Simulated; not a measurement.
Candidate structures and what became of them. [GeH3]+. Multiplicity 1 throughout.

Atoms are numbered as in this geometry, which each start damages in one way:

```xyz
4

Ge    -0.0005     0.0000     0.0002
H     -0.8879    -1.2500     0.0079
H     -0.6382     1.3943    -0.0101
H      1.5265    -0.1444     0.0019
```
Charge +1, spin multiplicity 1.

Calculation: PBE/def2-TZVP, restricted.

|  | start | first stationary point | final structure | point group | ΔE (kcal/mol) |
|---|---|---|---|---|---|
| A | all coordinates scaled by 0.88 | minimum | same bonds | D3h | 0.0 |
| B | bond Ge1-H4 stretched by 1.4 A | minimum | same bonds | D3h | 0.0 |
| C | bond Ge1-H2 stretched by 0.9 A | minimum | same bonds | D3h | 0.0 |
| D | all coordinates scaled by 1.25 | minimum | same bonds | D3h | 0.0 |

ΔE is the electronic energy of the final structure above the lowest one found. Bonds are judged by distance (1.2 times the sum of covalent radii, 1.32 for bridging hydrogen, 1.5 where pieces are held stiffly; atoms across a flat four-ring of two O, N, S or halogen bridges, and doubly bridged s-block atoms, are not joined). These are local relaxations, not a global search.
